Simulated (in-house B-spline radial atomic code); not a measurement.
RPA and G0W0 for Og VIII (Og7+), [Rn] 5f14 6d10 7s1, highest spin, as one setting changes: the share of exact exchange in the PBE hybrid start. A dash marks a level of low quasi-particle weight. Computed with a B-spline radial code for spherical atoms: all electrons, scalar-relativistic (spin-free one-electron X2C), finite nucleus, each spin shell either full or empty, empty states to l = 9 with an (l + 1/2)⁻⁴ tail; G0W0 by contour deformation at full frequency.

The configuration is carried over from the isoelectronic series.

Without the two-electron picture change, the correlation of inner shells comes somewhat too large for so heavy an element.

```tsv
share of exact exchange in the PBE hybrid start	mean-field level (eV)	G0W0 level (eV)	RPA correlation (Eh)
0	-101.13	7s up -108.14	-11.273
0.1	-101.75	7s up -108.12	-11.212
0.2	-102.37	7s up -108.09	-11.153
0.3	-102.99	7s up -108.07	-11.094
0.4	-103.61	7s up -108.04	-11.037
0.5	-104.23	7s up -108.01	-10.981
0.6	-104.84	7s up -107.99	-10.926
0.7	-105.46	7s up -107.96	-10.872
0.8	?	?	?
0.9	?	?	?
1	-107.29	7s up -107.87	-10.716
```

Problem. What belongs in the row for 0.8?

Solution. mean-field level (eV): -106.07; G0W0 level (eV): 7s up -107.93; RPA correlation (Eh): -10.819.

Problem. What belongs in the row for 0.9?

Solution. mean-field level (eV): -106.68; G0W0 level (eV): 7s up -107.90; RPA correlation (Eh): -10.767.

Time and hardware: 8 timed runs behind this took 11 to 13 s of wall time each (median 12 s), on one thread (processor not recorded).
